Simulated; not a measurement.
The numbers below are computed, except where a source is named.
Valence configurations of Es (all share [Rn]). Level of theory: Dirac Kohn-Sham, LDA (Slater exchange, Perdew-Wang correlation), spin-unpolarised, spherical densities, point nucleus; open shells fill j = l - 1/2 first (a radial shooting solver on a logarithmic mesh with Libxc functionals). Energies are relative to 5f11 7s2; eigenvalues in eV.

| valence | E (eV) | e(5f5/2) | e(5f7/2) | e(6d3/2) | e(7p1/2) | e(7s1/2) |
|---|---|---|---|---|---|---|
| 5f11 7s2 | 0.000 | -5.421 | -3.644 | - | - | -4.227 |
| 5f11 7s1.5 7p0.5 | 1.430 | -6.090 | -4.311 | - | -1.736 | -4.638 |
| 5f11 7s1 7p1 | 2.904 | -6.719 | -4.939 | - | -2.020 | -5.012 |
| 5f12 7s0.5 7p0.5 | 3.418 | -2.064 | -0.392 | - | -1.355 | -3.788 |
| 5f10 6d1 7s2 | 4.034 | -9.549 | -7.670 | -2.142 | - | -4.864 |
| 5f10 7s1 7p2 | 8.412 | -13.030 | -11.142 | - | -2.935 | -6.593 |
| 5f9 7s2 7p2 | 15.281 | -18.784 | -16.790 | - | -3.377 | -7.515 |
| 5f9 6d1 7s1 7p2 | 16.558 | -17.221 | -15.234 | -5.554 | -3.114 | -7.033 |

NIST lists [Rn] 5f11 7s2 as the ground configuration; this level of theory agrees among the configurations tried. The energies are those of spherical spin-averaged densities, not of single terms. No valid solution was reached for [Rn] 5f13; [Rn] 5f12 7s1.

Cost: 10 timed runs behind this (2 unconverged or failed) lasted 0.23 to 2.5 s of wall time each (median 0.26 s), on one thread of Intel Xeon Platinum 8375C. The hosts were shared with other jobs.
